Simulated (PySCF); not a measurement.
(E)-1-chloro-1-fluoroprop-1-ene (C3H4ClF), SMILES Cl/C(=C/C)F.

Geometry: B3LYP-D3(BJ)/def2-SVP.

Two levels are set side by side: PBE/def2-TZVP (PySCF) and PBE0/def2-TZVP (PySCF). Same geometry, gas phase. Differences are taken from unrounded values.

| quantity | PBE0 |
|---|---|
| orbital gap (eV) | 7.37 |
| highest occupied level (eV) | -7.18 |
| lowest empty level (eV) | 0.18 |
| dipole moment (D) | 1.74 |
| mean polarisability (bohr³) | 50.3 |

### Question
What does PBE give, and how far is it from PBE0? (The exact figures need the calculation; the answer reports its results.)

### Answer

| quantity | PBE | PBE minus PBE0 |
|---|---|---|
| orbital gap (eV) | 5.15 | -2.21 |
| highest occupied level (eV) | -5.97 | 1.21 |
| lowest empty level (eV) | -0.82 | -1.00 |
| dipole moment (D) | 1.60 | -0.14 |
| mean polarisability (bohr³) | 51.8 | 1.5 |

Without exact exchange PBE keeps part of each electron's self-repulsion, which lifts occupied levels and narrows the gap. Differences between two approximate levels are no errors against the true value.

Rough cost on one machine, each run with all the roots and properties that it gave: PBE0 against PBE within a factor of 2.
